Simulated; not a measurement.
Coupled-cluster diagnostics for (Me)2Ti(OSiH2)2O (C2H10O3Si2Ti).

Geometry of the singlet (PBE-D4/def2-SVP):

```xyz
18

Ti   -0.390   -0.523    0.317
C    -0.798   -2.380   -0.508
C    -1.274   -0.403    2.188
O    -0.989    0.795   -0.758
Si   -0.186    2.053   -1.545
O     1.447    1.945   -1.171
Si    2.395    0.915   -0.246
O     1.389   -0.256    0.435
H    -0.359   -3.168    0.142
H    -1.902   -2.513   -0.545
H    -0.388   -2.487   -1.534
H    -2.375   -0.508    2.075
H    -1.053    0.556    2.701
H    -0.892   -1.242    2.812
H    -0.359    1.901   -3.025
H    -0.714    3.364   -1.051
H     3.049    1.703    0.847
H     3.401    0.249   -1.133
```

Correlated methods freeze 20 core orbitals; core or outer-core shells of Ti are correlated, in sets that lack core-valence functions.

(1) Estimate the CCSD(T) correlation energy, the shares of MP2 and (T), T1 and the reference's ⟨S²⟩ for: charge 0, singlet, own geometry in def2-SVP; and the rough time on 2 threads of AMD EPYC 7R13 on a shared host and a share (18 GiB) of an NVIDIA H100 80GB HBM3.

## Answers

(1) 
```csv
state,basis,correlation (eV),MP2 share (%),(T) share (%),T1,⟨S²⟩ (pure),wall time
"charge 0, singlet, own geometry",def2-SVP,-39.546,92.2,3.6,0.018,0.00 (0.00),8 s
```
Customary marks for T1 are 0.02 (closed shells), 0.045 (open shells) and about 0.05 (3d metals). T1 stays under 0.02 throughout.
